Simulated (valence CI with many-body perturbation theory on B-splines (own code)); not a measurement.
Values are calculated unless marked as measured or tabulated.
**Sensitivity of CI+MBPT for Rn⁶⁴⁺**

Method: configuration interaction combined with many-body perturbation theory (CI+MBPT): four valence electrons over a frozen Dirac-Fock core [Ar], a basis of 6 s, 6 p, 5 d, 5 f, 1 g functions for each j, with the one-electron correlation potential Σ1, the two-electron term Σ2, the three-electron term Σ3, Breit, model QED; selected CI, second order for the rest, scaled by the run's own slope (own B-spline code, finite nucleus).

The last digits are not significant, and no measured levels were compared; by estimate large intervals hold to a few tenths of a per cent, small ones and those within an open d or f shell to about a per cent. The list stops below the first excitations out of the core. Only levels of the ground parity were solved; by the run's estimate the other parity begins above the list, which can be wrong where configurations are misplaced.

The reference run has the lowest level (3d3/2^4) J=0 and an ionisation energy of 7284.16 eV. Its largest variational space holds 7562 state functions.

Levels are named by their leading jj configuration (3d3/2^4 stands for four electrons in 3d with j = 3/2), which in mixed levels can hold well under half, so a name can repeat and another be missing.

Changed runs:
A. cutoff of virtual states (hartree) 14792 → 257000
B. Breit term on → off; scale of Σ1 1 → 1.1
C. scale of Σ2 1 → 0.8
D. start configuration 3d4 → 4d4 (bad on purpose)

Excitation energies of the reference run in cm⁻¹, and shifts in cm⁻¹:

```
                 Level  Reference         A       B      C
   (3d3/2^3 3d5/2) J=1    1109430      +2.5  +25817  -1149
   (3d3/2^3 3d5/2) J=4    1218670      +2.5  +48409  -1181
   (3d3/2^3 3d5/2) J=2    1264330      +2.6  +35702   -499
   (3d3/2^3 3d5/2) J=3    1293840      +2.6  +37131   -588
 (3d3/2^2 3d5/2^2) J=2    2298280      +5.0  +53221  -1848
 (3d3/2^2 3d5/2^2) J=0    2303360      +5.1  +47842  -1741
 (3d3/2^2 3d5/2^2) J=4    2326090      +5.1          -2222
 (3d3/2^2 3d5/2^2) J=3    2349400      +5.1          -1802
 (3d3/2^2 3d5/2^2) J=5    2374830      +5.1          -2279
Ionisation energy (eV)    7284.16  +0.00068   +9.01  -1.84
```

A blank means that the level has no clear partner in that run.

Run D: It gave no result: the start configuration must fill the lowest shells above the core. The program said: "4d is not the lowest shell of its kind above the core".

Run times: 4 of the runs behind this took 18 to 21 s of wall time each, on one thread of Arm Neoverse V1. The hosts were shared with other jobs.
